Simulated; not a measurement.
`Cl[SiH2][SiH2][GeH3]` + `C#C[SiH2][AlH2]` → `C#C[SiH2][GeH3]` + `[AlH2][SiH2][SiH2]Cl`  (redistribution)

Isolated molecules relaxed with PBE0-D4/def2-TZVP; ΔE leaves out vibrations. CBS: MP2 limit from def2 TZ/QZ plus the TZ coupled-cluster correction, frozen cores. DFT in def2-TZVPP. B3LYP here is the variant with VWN-RPA as its local correlation; programs differ in this. For Ge outer-core shells are correlated without core-valence functions, which leaves a few kJ/mol of doubt a bond. Scalar relativity is left out up to krypton. Each species was taken in one conformer, which may not be the lowest. Close contacts that the SMILES don't draw, and that count in the energies: Cl···Al 2.53 Å in `[AlH2][SiH2][SiH2]Cl`.

Is it downhill or uphill in electronic energy at CCSD(T)/CBS, and by how much? (Estimate.)

Computed: Downhill: ΔE = -27.6 kJ/mol.

What do these levels give: ωB97M-V, B2PLYP, r2SCAN, PBE0, B3LYP, HF/def2-TZVPP, MP2/def2-TZVPP, SCS-MP2/def2-TZVPP, CCSD/def2-TZVPP, CCSD(T)/def2-TZVPP, HF/def2-QZVPP, MP2/CBS(def2)? (Estimate.)

The calculation gave: ωB97M-V -33.1, B2PLYP -23.5, r2SCAN -31.0, PBE0 -29.0, B3LYP -20.1, HF/def2-TZVPP -7.1, MP2/def2-TZVPP -29.2, SCS-MP2/def2-TZVPP -24.7, CCSD/def2-TZVPP -24.2, CCSD(T)/def2-TZVPP -27.8, HF/def2-QZVPP -6.9, MP2/CBS(def2) -29.0 kJ/mol.

Largest T1 diagnostic among the species: 0.013.

In def2-TZVPP, CCSD(T) changes the Hartree–Fock value by −20.6 kJ/mol (the triples alone add −3.6 kJ/mol) and MP2 changes it by −22.1 kJ/mol. The D4 term adds −3.7 kJ/mol with B3LYP and −1.6 kJ/mol with PBE0; it sums over pairs of atoms, weighted by their polarisabilities, and B3LYP, whose exchange is more repulsive, gets the larger term.

Wall times of runs on species here (9 to 11 atoms): PBE0-D4/def2-TZVPP single point (4 runs), 4.1 to 6.5 s each; wB97M-V/def2-TZVPP single point (4 runs), 14 to 24 s each; PBE0-D4/def2-TZVP relaxation (4 runs), 28 s to 2.5 min each; PBE0-D4/def2-TZVP vibrational analysis (3 runs), 2 to 4.1 min each. They ran on 2 to 4 threads of Arm Neoverse N1 or Arm Neoverse V2 (where recorded). Some hosts were shared with other jobs. The program was a development build.
